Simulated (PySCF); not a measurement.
Someone meant to run M06L/def2-SVP (PySCF) on stibine (H3Sb), singlet, geometry from GFN2-xTB (core potentials on Sb).

The PySCF input:
```python
from pyscf import gto, scf, dft

mol = gto.M(
    atom='''
Sb   -0.001272   -0.000203    0.055059
H    -0.864708   -1.029536   -0.960299
H    -0.429639    1.287814   -0.941691
H     1.359221   -0.247911   -0.906033
''',
    basis='def2-svp',
    ecp={'Sb': 'def2-svp'},
    charge=0,
    spin=0,
    verbose=3,
)

mf = dft.RKS(mol)
mf.functional = 'm06l'
mf.kernel()
mf.analyze()
```

Output, abridged:

```
<class 'pyscf.dft.rks.RKS'> does not have attributes  functional
converged SCF energy = -241.617365100256
**** MO energy ****
MO #1   energy= -5.47078548760368  occ= 2
MO #2   energy= -3.74347968417161  occ= 2
MO #3   energy= -3.7434796554802   occ= 2
MO #4   energy= -3.73854940912357  occ= 2
MO #5   energy= -1.19649906911135  occ= 2
MO #6   energy= -1.19649903606599  occ= 2
MO #7   energy= -1.19218644999084  occ= 2
MO #8   energy= -1.19218643325274  occ= 2
MO #9   energy= -1.18916497549229  occ= 2
MO #10  energy= -0.541282904746675 occ= 2
MO #11  energy= -0.305610413107274 occ= 2
MO #12  energy= -0.305610222820403 occ= 2
MO #13  energy= -0.243490111831172 occ= 2
MO #14  energy= -0.0290663414532024 occ= 0
MO #15  energy= -0.0290661442822611 occ= 0
MO #16  energy= 0.0255153290351595 occ= 0
MO #17  energy= 0.224104028689343  occ= 0
MO #18  energy= 0.224104392753011  occ= 0
MO #19  energy= 0.240456758327792  occ= 0
MO #20  energy= 0.283807756653405  occ= 0
MO #21  energy= 0.287619056065887  occ= 0
Dipole moment(X, Y, Z, Debye):  0.00022,  0.00004, -0.00978
```

Diagnose this run.

The functional was set on a name that is no attribute, so the default LDA ran. The run ends without an error, but with the wrong result: -241.61737 Eh against -242.18238 Eh for the correct input (354.6 kcal/mol). Signs: functional in use LDA,VWN in place of m06l. Mend: mf.xc.
```diff
 mf = dft.RKS(mol)
-mf.functional = 'm06l'
+mf.xc = 'm06l'
 mf.kernel()
```
